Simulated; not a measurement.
Problem. Numerical settings for neutral radon, [Rn]. All-electron calculation, scalar-relativistic Kohn-Sham, PBE, spin-polarised, spherical densities, finite nucleus; Fermi nuclear charge, rms radius 5.6915 fm. Program: a radial shooting solver on a logarithmic mesh with Libxc functionals. The defaults (mesh step 0.008 in ln r, mesh end at 40 bohr or more with all orbitals vanishing there, Anderson mixing 0.5 over 9 steps, residual threshold near 1e-9 with the energy settled to 1e-9 hartree or 1e-11 of itself, here a cap of 60 iterations) give E = -23547.384 hartree and 6p at -7.717 eV in 14 iterations. Run on one thread of a shared host, so times are rough (Arm Neoverse V1): 0.31 s of CPU time, 0.31 s wall, 14 iterations on 2440 mesh points. One setting is changed at a time: mesh step in ln r 0.03; mesh step in ln r 0.003; mesh step in ln r 0.012; mesh end (bohr) 3; mesh end (bohr) 400; residual threshold 0.01; residual threshold 1e-16; mixing 1.5; linear mixing, mixing 1; linear mixing, mixing 0.5; mixing history 2; iteration cap 8. Which runs fail to converge, and which converge to a wrong energy?

Solution. Not converged within the cap: residual threshold 1e-16; linear mixing, mixing 1; iteration cap 8. Settled on a wrong energy, with an occupied level pushed above zero by the early mesh end: mesh end (bohr) 3 (+3.09 hartree). Apart from these: no run marked as converged misses the energy by more than 1 mhartree.
